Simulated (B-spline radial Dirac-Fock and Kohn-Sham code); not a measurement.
Magnetic form factor of the 4d shell of Sg⁶³⁺

System: Sg⁶³⁺ in the configuration [Kr] 4d7 (predicted ground configuration).

Model: Dirac-Fock orbitals of the configuration average with a finite nucleus. Program: a radial finite-basis atomic code. ⟨j_K⟩ is the integral of the 4d radial density with the spherical Bessel function j_K(4πsr), s = sin θ/λ.

```
s (Å⁻¹)    ⟨j0⟩    ⟨j2⟩    ⟨j4⟩
      0  1.0000  0.0000  0.0000
   0.05  0.9986  0.0006  0.0000
    0.1  0.9945  0.0022  0.0000
   0.15  0.9876  0.0049  0.0000
    0.2  0.9781  0.0087  0.0000
   0.25  0.9659  0.0135  0.0001
    0.3  0.9513  0.0193  0.0001
   0.35  0.9342  0.0260  0.0002
    0.4  0.9148  0.0335  0.0004
   0.45  0.8933  0.0418  0.0007
    0.5  0.8698  0.0507  0.0010
    0.6  0.8173  0.0703  0.0020
    0.7  0.7588  0.0915  0.0036
    0.8  0.6959  0.1135  0.0058
    0.9  0.6300  0.1355  0.0089
      1  0.5627  0.1566  0.0128
    1.1  0.4955  0.1763  0.0177
    1.2  0.4297  0.1938  0.0235
    1.4  0.3069  0.2204  0.0377
    1.6  0.2020  0.2340  0.0545
```

Radial moments of the shell: ⟨r²⟩ = 0.07507, ⟨r⁴⟩ = 0.008234, ⟨r⁶⟩ = 0.001180 in powers of bohr.

Values without a named source are computed, but for edge energies of neutral atoms, which are taken from tables.
